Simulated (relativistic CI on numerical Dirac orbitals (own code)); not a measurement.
Slater and spin-orbit integrals, Md LXI

Method of calculation: Dirac-Coulomb-Breit CI, KLI orbitals optimised for each configuration, a model potential for QED, unscaled Slater integrals (own radial code, finite nucleus).

Slater integrals F^k, G^k are unscaled and averaged over j, outside the closed core [Ar] 3d10; ζ comes from projecting the Hamiltonian with its Breit term on Σ l·s of the shell.

- 4s²4p⁶4d⁵: F^2(4d,4d) = 366370, F^4(4d,4d) = 249600, ζ(4d) = 300510 cm⁻¹; <r>(4d) = 0.2711, <r^2>(4d) = 0.08422 (bohr units).
- 4s²4p⁶4d⁴4f: F^2(4d,4d) = 366190, F^4(4d,4d) = 249470, ζ(4d) = 300240, F^2(4d,4f) = 371150, F^4(4d,4f) = 240120, G^1(4d,4f) = 355190, G^3(4d,4f) = 252410, G^5(4d,4f) = 187780, ζ(4f) = 65496 cm⁻¹; <r>(4d) = 0.2712, <r^2>(4d) = 0.08432, <r>(4f) = 0.2478, <r^2>(4f) = 0.06921 (bohr units).
- 4s²4p⁵4d⁶: ζ(4p) = 2.6254e+06, F^2(4d,4d) = 366320, F^4(4d,4d) = 249560, F^2(4p,4d) = 365630, G^1(4p,4d) = 448170, G^3(4p,4d) = 287460, ζ(4d) = 299850 cm⁻¹; <r>(4p) = 0.2699, <r^2>(4p) = 0.08298, <r>(4d) = 0.2711, <r^2>(4d) = 0.08423 (bohr units).

(1) Give the Racah parameters of the d shell in 4s²4p⁶4d⁵.

Averages of the first 9 configurations, taken without configuration mixing, which lowers the lowest level and can move excited configurations by several eV; other configurations of the list can lie among them:

| Configuration | Parity | States | Average energy above the lowest level (eV) |
| --- | --- | --- | --- |
| 4s²4p⁶4d⁵ | even | 252 | 189.6 |
| 4s²4p⁶4d⁴4f | odd | 2940 | 566.6 |
| 4s²4p⁵4d⁶ | odd | 1260 | 695.2 |
| 4s4p⁶4d⁵4f | odd | 7056 | 1595.0 |
| 4p⁶4d⁷ | even | 120 | 2260.7 |
| 4p⁵4d⁸ | odd | 270 | 2761.7 |
| 4s²4p⁶4d³5s² | even | 120 | 2445.3 |
| 4s²4p⁶4d²4f5s² | odd | 630 | 2820.3 |
| 4s4p⁶4d³4f5s² | odd | 3360 | 3850.8 |

Answers

(1) B = F²/49 − 5F⁴/441 = 4647 cm⁻¹ and C = 35F⁴/441 = 19809 cm⁻¹.

Run time: the run behind this took 1.8 s (wall time) on one thread of Arm Neoverse N1. The host was shared with other jobs.
